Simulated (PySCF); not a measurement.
Al(H)(F)2(OH2) (AlF₂H₃O), SMILES O.[F][AlH][F] (of its parts, which are bonded in the computed structure), neutral, multiplicity 1. Atoms are numbered in the order given.

```xyz
7

Al    -0.4603    -0.3613     0.0000
H     -2.0092    -0.5971     0.0000
F      0.4106    -0.6060     1.4199
F      0.4106    -0.6060    -1.4199
O     -0.0517     1.5886     0.0000
H      0.5077     1.7464     0.7808
H      0.5077     1.7464    -0.7808
```
Charge 0, spin multiplicity 1.

Geometry: B3LYP-D3(BJ)/def2-SVP.

Computed with PBE/def2-TZVPD run with PySCF.

Symmetry labels are those of the subgroup Cs that the program uses (full group Cs).

Computed valence orbital energies around the gap with their symmetry:
| orbital | symmetry | energy (eV) |
|---|---|---|
| HOMO−7 | A' | -11.19 |
| HOMO−6 | A' | -10.37 |
| HOMO−5 | A" | -9.92 |
| HOMO−4 | A' | -9.36 |
| HOMO−3 | A" | -8.95 |
| HOMO−2 | A' | -8.92 |
| HOMO−1 | A" | -8.71 |
| HOMO | A' | -7.65 |
| LUMO | A' | -1.76 |
| LUMO+1 | A' | -0.23 |
| LUMO+2 | A" | 0.04 |
| LUMO+3 | A" | 0.53 |
